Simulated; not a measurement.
C₂H₅ClSi, SMILES `ClC1C[SiH2]1`. Charge 0, multiplicity 1.

```xyz
9

Cl   -1.086   -2.088    0.301
C     0.012   -0.731    0.535
C    -0.574    0.677    0.395
Si    0.697    0.248   -0.883
H     0.628   -0.893    1.414
H    -1.605    0.713    0.057
H    -0.372    1.364    1.211
H     0.229   -0.076   -2.244
H     2.070    0.786   -0.785
```

(1) What are the harmonic wavenumbers in cm⁻¹ at PBE0-D4/def2-TZVP (finite differences of forces, unscaled)? (Estimate.)

(2) Is this a minimum?

(3) Give the ideal-gas thermochemistry at 298.15 K and 1 bar (rigid rotor, harmonic oscillator; point group C1, symmetry number 1).

(4) And at 400, 500, 600, 800 and 1000 K?

## Answers

(1) Computed: 163, 314, 443, 506, 629, 650, 673, 750, 815, 903, 945, 998, 1045, 1102, 1256, 1410, 2262, 2293, 3135, 3173, 3218.

(2) Yes, all 21 modes are real.

(3) Zero-point energy 159.6 kJ/mol; H(298) − E = 175.5 kJ/mol; entropy 305.0 J/(mol·K), of which translation 165.3, rotation 108.6, vibration 31.0; G(298) − E = 84.6 kJ/mol.

(4) 
```
T (K)  H − E (kJ/mol)  S (J/mol/K)  G − E (kJ/mol)
  400           185.4        333.2            52.1
  500           196.8        358.6            17.5
  600           209.6        382.0           -19.6
  800           238.3        423.1          -100.2
 1000           270.0        458.4          -188.4
```

Wall times of runs on this molecule (9 atoms): PBE0-D4/def2-TZVP relaxation, 15 s; PBE0-D4/def2-TZVP vibrational analysis, 86 s. They ran on 2 threads of Intel Xeon 6975P-C. The hosts were shared, so the times are rough. The program was a development build.
